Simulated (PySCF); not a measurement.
Gas-phase reaction: 2 GaCl₂ + 3 C₄H₁₀ (n-butane) = 2 Ga(CH₃)₃ + 2 CH₄ + 2 t-C₂H₂Cl₂

Method: PySCF energies plus ideal-gas RRHO corrections (1 bar). S°(298 K) at PBE0/def2-TZVP differs from the NASA 1993 table for C₄H₁₀ (n-butane) (-9 J/mol/K); whether the harmonic model or the table's entry is off was not settled. † marks an energy on the PBE0/def2-TZVP geometry and frequencies; other levels use their own. MP2 freezes the core. Open shells (unrestricted): GaCl₂ (multiplicity 2); the rest are closed-shell singlets. Ga: all electrons, no relativistic terms. Methyl groups turn as free rotors in Ga(CH₃)₃. GaCl₂: computed as isolated molecules; such fragments, hydroxides, amides, oligomers or adducts are transient or little studied in the gas. MP2 isn't extrapolated to the basis-set limit; its ΔH°(298 K) is 608.4 kJ in def2-SVP and 494.0 kJ in def2-TZVPP. The harmonic model lacks anharmonicity and excited electronic states, which grow with temperature; levels with a mode under 35 cm⁻¹ are left out. Internal rotation in C₄H₁₀ (n-butane) is treated as a harmonic vibration of one conformer, which makes the entropy rough. Soft modes under 120 cm⁻¹ make the harmonic entropy rough for GaCl₂.

ΔH° and ΔS° at 298 K: BLYP/def2-TZVP† 463 kJ, 158 J/K; MP2/def2-SVP† 608 kJ, 158 J/K; PBE/def2-SVP 570 kJ, 163 J/K.

Q: With the heat capacities included, give log10 K (1 bar) at 500, 1200, 1600, 1800, 2000 K from BLYP/def2-TZVP†, MP2/def2-SVP†, PBE/def2-SVP.

A: 
```
T (K)  BLYP/def2-TZVP†  MP2/def2-SVP†  PBE/def2-SVP
-----  ---------------  -------------  ------------
500              -39.8          -55.1         -50.8
1200             -11.2          -17.5         -15.6
1600              -6.2          -10.9          -9.5
1800              -4.6           -8.8          -7.4
2000              -3.3           -7.1          -5.8
```
